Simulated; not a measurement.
Computed with an electronic-structure code on PBE0-D4/def2-TZVP structures; ΔE is electronic, products minus reactants. CBS: MP2 limit from def2 TZ/QZ plus the TZ coupled-cluster correction, frozen cores. This one scheme is used for every species. Functionals use def2-TZVPP. One conformer a species, not always the lowest.

`C=CC[Si](F)(F)F` + `C#CO` → `C#COC=C` + `C[Si](F)(F)F`  (substitution at a C–C bond)

(1) Is it downhill or uphill in electronic energy at CCSD(T)/CBS, and by how much? (An estimate is asked.)

(2) What do these levels give: PBE-D4, ωB97X-V, HF/def2-TZVPP, MP2/def2-TZVPP, CCSD(T)/def2-TZVPP, SCS-MP2/def2-QZVPP? (An estimate is asked.)

Largest T1 diagnostic among the species: 0.013.

## Answers

(1) Computed: Uphill: ΔE = +16.8 kJ/mol.

(2) The program gave: PBE-D4 11.5, ωB97X-V 12.6, HF/def2-TZVPP 13.3, MP2/def2-TZVPP 17.0, CCSD(T)/def2-TZVPP 16.1, SCS-MP2/def2-QZVPP 16.1 kJ/mol.

From PBE to PBE0 (25 % exact exchange), in def2-TZVPP and without D4, ΔE moves by +4.1 kJ/mol. The D4 term adds +3.6 kJ/mol with B3LYP and +2.2 kJ/mol with PBE0; it sums over pairs of atoms, weighted by their polarisabilities, and B3LYP, whose exchange is more repulsive, gets the larger term.

B3LYP here is the variant with VWN-RPA as its local correlation; programs differ in this.

Wall times of runs on species here (5 to 12 atoms): PBE-D4/def2-TZVPP single point (4 runs), 0.5 to 2.9 s each; PBE0-D4/def2-TZVP vibrational analysis (3 runs), 10 s to 3.7 min each. They ran on 2 to 4 threads of Arm Neoverse V2 (where recorded). Some hosts were shared, so the times are rough. The program was a development build.
